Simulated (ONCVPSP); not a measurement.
**berkelium: ONCV pseudisation with Wu-Cohen, scalar-relativistic reference atom.**

berkelium, optimised norm-conserving Vanderbilt (ONCV), made with ONCVPSP 4.0.1 (Wu-Cohen, scalar-relativistic). Core [Xe] 4f14 5d10, reference 5f9 6s2 6p6 (charge +2). Waves: 6s: rc 1.40 bohr, ncon 5, nbas 8, qcut 3.8 1/bohr, 3 projectors, debl 3 Ha; 6p: rc 2.10 bohr, ncon 4, nbas 7, qcut 6.5 1/bohr, 3 projectors, debl 2.9 Ha; d scattering state at 0.07 Ha: rc 1.75 bohr, ncon 4, nbas 7, qcut 4.9 1/bohr, 2 projectors, debl 0.6 Ha; 5f: rc 1.15 bohr, ncon 4, nbas 7, qcut 9.8 1/bohr, 2 projectors, debl 1.8 Ha. Local part: polynomial inside 1.15 bohr (lpopt 5, dvloc0 -1 Ha). Core correction: polynomial model core, fcfact 0.7.

In the d channel the program set the typed energies aside and used 0.050, 0.650 Ha.

Question: Does the generator finish with these settings?

Answer: Yes, a potential is produced and its reference levels are reproduced.

Question: Estimate the cutoffs (Ha) at which the residual kinetic energy of the hardest occupied pseudo-wave falls to 1 and 0.1 mHa per electron.

Answer: 136 Ha and 159 Ha.

Question: Does the potential have ghost states?

Answer: Ghosts flagged at negative energy: s at -604.6 eV; GHOST(+) flagged for s at 10.5 eV, d at 61.8 eV, p at 98.0 eV. A true bound ghost makes a file unfit for plane-wave use.

Question: Which valence shell sets the plane-wave cutoff?

Answer: 5f: 136 Ha for 1 mHa per electron, against 71 Ha for 6s.

Question: Tests: 5f9 6s2 6p6 7s2; 5f9 6s2 6p6 7s1; 5f8 6s2 6p6; 5f9 6s2 6p6 6d1. Which has the largest error in its energy relative to the reference configuration, and how large is it?

Answer: 5f8 6s2 6p6, with +21 meV (all-electron minus pseudo) on +24.62 eV.

The ONCVPSP run behind this took 15 s of wall time on one thread (processor not recorded).
